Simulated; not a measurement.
Relaxation path of [Ge3H7]+ (intended: bonds 2 Ge–Ge, 7 Ge–H) (flat 2D drawing taken as the geometry). Method: PBE0/def2-TZVP, restricted as run.

```xyz
10

Ge     2.1598     0.2569     0.0000
Ge     0.0000    -0.9901     0.0000
Ge    -2.1599     0.2569     0.0000
H      3.4610     1.0082     0.0000
H      2.9123    -1.0465     0.0000
H      1.4094     1.5567     0.0000
H      0.0000    -2.5602     0.0000
H     -3.4607     1.0079     0.0000
H     -2.9122    -1.0460     0.0000
H     -1.4097     1.5562     0.0000
```
Charge +1, spin multiplicity 1.

Energy above the end point at the optimiser's evaluations (trial steps that it rejected included):

```
evaluation | kcal/mol
        1 | ############################## 141.14
        4 | ###################### 104.61
        6 | ###################### 103.03
        9 | ###################### 101.58
       11 | ##################### 98.40
       14 | #################### 94.51
       16 | ################### 87.66
       19 | ############## 65.94
       21 | ############ 54.52
       24 | ######## 35.35
       26 | #### 18.75
       29 | # 4.24
       31 |  1.01
       34 |  0.24
       36 |  0.18
       39 |  0.09
       41 |  0.03
       44 |  0.01
       46 |  0.00
       49 |  0.00
```

Distances along the way (Å):

```csv
evaluation,Ge2–H5
1,2.91
10,2.07
20,1.80
29,1.77
39,1.83
49,1.81
```

Outcome: it rearranges (formed Ge2–H5); minimum (C1). The run left the plane of its flat start without a push: numerical noise or an electronic solution of lower symmetry broke it. Another start of this set ends 2.15 kcal/mol lower at this level (the intended structure, bonds 2 Ge–Ge, 7 Ge–H; C2v).
